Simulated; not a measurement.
Values are calculated unless marked as measured or tabulated.
The thulium ion Tm2+, configuration [Kr] 4d10 4f13 5s1 5p6 5f1 (not the ground configuration). Code: a radial shooting solver on a logarithmic mesh with Libxc functionals. Model: Dirac Kohn-Sham, exchange-only PBE, spin-unpolarised, spherical densities, finite nucleus; open shells fill j = l - 1/2 first; Fermi nuclear charge, rms radius 5.2256 fm.

Spin-orbit splittings of the eigenvalues, e(l+1/2) - e(l-1/2), with zeta = 2 splitting/(2l+1) and mean radii in bohr:

[
 {"shell": "2p", "occ.": "6", "splitting (eV)": "980.3", "zeta (eV)": "653.5", "<r> j=l-1/2": "0.07007", "<r> j=l+1/2": "0.07746"},
 {"shell": "3p", "occ.": "6", "splitting (eV)": "207.0", "zeta (eV)": "138.0", "<r> j=l-1/2": "0.2103", "<r> j=l+1/2": "0.2241"},
 {"shell": "3d", "occ.": "10", "splitting (eV)": "45.25", "zeta (eV)": "18.10", "<r> j=l-1/2": "0.1973", "<r> j=l+1/2": "0.2016"},
 {"shell": "4p", "occ.": "6", "splitting (eV)": "46.66", "zeta (eV)": "31.11", "<r> j=l-1/2": "0.5065", "<r> j=l+1/2": "0.5385"},
 {"shell": "4d", "occ.": "10", "splitting (eV)": "8.480", "zeta (eV)": "3.392", "<r> j=l-1/2": "0.5657", "<r> j=l+1/2": "0.5770"},
 {"shell": "4f", "occ.": "13", "splitting (eV)": "1.219", "zeta (eV)": "0.3482", "<r> j=l-1/2": "0.7682", "<r> j=l+1/2": "0.7838"},
 {"shell": "5p", "occ.": "6", "splitting (eV)": "6.103", "zeta (eV)": "4.069", "<r> j=l-1/2": "1.358", "<r> j=l+1/2": "1.459"},
 {"shell": "5d", "occ.": "0", "splitting (eV)": "0.4899", "zeta (eV)": "0.1960", "<r> j=l-1/2": "2.144", "<r> j=l+1/2": "2.194"},
 {"shell": "5f", "occ.": "1", "splitting (eV)": "0.01155", "zeta (eV)": "0.003299", "<r> j=l-1/2": "5.775", "<r> j=l+1/2": "5.794"},
 {"shell": "6p", "occ.": "0", "splitting (eV)": "0.8581", "zeta (eV)": "0.5721", "<r> j=l-1/2": "3.606", "<r> j=l+1/2": "3.809"}
]

Time and hardware: the run behind this needed 0.27 s on one thread (processor not recorded).
